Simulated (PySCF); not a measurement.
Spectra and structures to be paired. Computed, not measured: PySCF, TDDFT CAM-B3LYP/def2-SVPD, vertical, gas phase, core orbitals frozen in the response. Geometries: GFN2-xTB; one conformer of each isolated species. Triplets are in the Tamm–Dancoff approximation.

A. `C(=O)(C(F)=C1CC1)O`
B. `p1cc(c(C#N)pc1)C#N`
C. `F[C@H]1[C@H](CF)S1`

Lowest singlet levels (six at most, fewer where fewer were computed) with oscillator strengths:

1. 5.21 eV (f 0.000); 5.92 eV (f 0.400); 6.55 eV (f 0.000); 7.04 eV (f 0.000); 7.27 eV (f 0.002); 7.49 eV (f 0.045); T1 3.65 eV
2. 5.07 eV (f 0.000); 6.66 eV (f 0.018); 7.29 eV (f 0.027); 7.39 eV (f 0.059); 7.52 eV (f 0.033); 7.93 eV (f 0.061); T1 4.62 eV
3. 3.99 eV (f 0.018); 4.01 eV (f 0.015); 4.31 eV (f 0.002); 4.36 eV (f 0.126); 5.07 eV (f 0.000); 5.13 eV (f 0.338); T1 2.62 eV

Question: Match each spectrum to its molecule.

Answer: 1 = A, 2 = C, 3 = B.
- A: S1 at 5.21 eV, HOMO-1→LUMO (92%); Löwdin shares by element: HOMO carbon 59% or more, fluorine 15%, oxygen 9% or more (atoms not listed hold the other 17%); LUMO carbon 57% or more, oxygen 15% or more (atoms not listed hold the other 28%); HOMO -9.14 and LUMO -0.41 eV; point group Cs, 3 of its 6 listed states under f = 0.0005.
- B: S1 at 3.99 eV, HOMO→LUMO+1 (47%), HOMO-2→LUMO (37%), HOMO→LUMO (11%); Löwdin shares by element: HOMO carbon 35% or more, phosphorus 17% or more, nitrogen 13% or more (atoms not listed hold the other 35%); LUMO phosphorus 38%, carbon 29% or more (atoms not listed hold the other 33%); HOMO -9.37 and LUMO -2.59 eV; point group Cs, 1 of its 6 listed states under f = 0.0005.
- C: S1 at 5.07 eV, HOMO→LUMO (90%); Löwdin shares by element: HOMO sulfur 74%, carbon 16% or more; LUMO sulfur 57%, carbon 27% or more (atoms not listed hold the other 16%); HOMO -8.82 and LUMO 0.48 eV.
A and C have S1 within 0.14 eV of each other; their strongest listed levels stand at 5.92 eV (f 0.400) and 7.93 eV (f 0.061).

Time and hardware: 3 timed runs behind this (TDDFT CAM-B3LYP/def2-SVPD; inputs of 10 to 13 atoms) took 23 to 60 s of wall time each, on one thread of Arm Neoverse V1 (where recorded). Some hosts were shared with other jobs.
